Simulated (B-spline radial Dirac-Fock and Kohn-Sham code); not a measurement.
## X-ray lines that fill the 1s vacancy in Fr⁷⁺

System: francium as Fr⁷⁺, configuration [Xe] 4f14 5d10 6s2.

Input of the calculation (task.json; shells as n, l, electrons):

```json
{"items": [{
  "Z": 87,
  "q": 7,
  "cfg": [[1, 0, 2], [2, 0, 2], [2, 1, 6], [3, 0, 2], [3, 1, 6], [3, 2, 10], [4, 0, 2], [4, 1, 6], [4, 2, 10], [4, 3, 14], [5, 0, 2], [5, 1, 6], [5, 2, 10], [6, 0, 2]],
  "A": 223,
  "rrms": 5.6951,
  "do": ["binding", "quiet", "decay"],
  "holes": ["K", "L1", "L2", "L3", "M1", "M2", "M3", "M4", "M5", "N1", "N2", "N3", "N4", "N5", "N6", "N7"]
}]}
```

Command: `python xray_run.py task.json out`

The computed values come from a B-spline atomic structure program: a relativistic independent-particle model: LDA orbitals of the hole state, radiative multipoles to third order, Auger rates from the Coulomb interaction with a continuum orbital, Dirac-Fock energies.

```
 line  multipole  energy (eV)  rate (s⁻¹)  share (%)
 K-L1         M1      82485.0    8.35e+13     0.0759
  Kα2         E1      83224.7    3.26e+16       29.6
  Kα1         E1      86100.1    5.36e+16       48.7
 K-M1         M1      96471.4    2.66e+13     0.0242
  Kβ3         E1      96803.8    5.99e+15       5.45
  Kβ1         E1      97462.5    1.18e+16       10.7
Kβ5''         E2      97994.0    1.89e+14      0.172
 Kβ5'         E2      98129.2    2.22e+14      0.202
Kβ2''         E1     100117.3    1.47e+15       1.33
 Kβ2'         E1     100285.4    2.94e+15       2.68
 K-N4         E2     100523.3    5.30e+13     0.0482
 K-N5         E2     100554.5    6.24e+13     0.0568
 K-O2         E1     100947.8    3.27e+14      0.297
 K-O3         E1     100983.7    6.52e+14      0.593
```

The listed lines hold 100.0 % of the radiative rate. The radiative width is 72.4 eV in the length form and 74.0 eV in the velocity form; the two differ because the transition energies are not eigenvalue differences of the potential that gave the orbitals. Kα2/Kα1 is 0.608 and Kβ/Kα is 0.275.
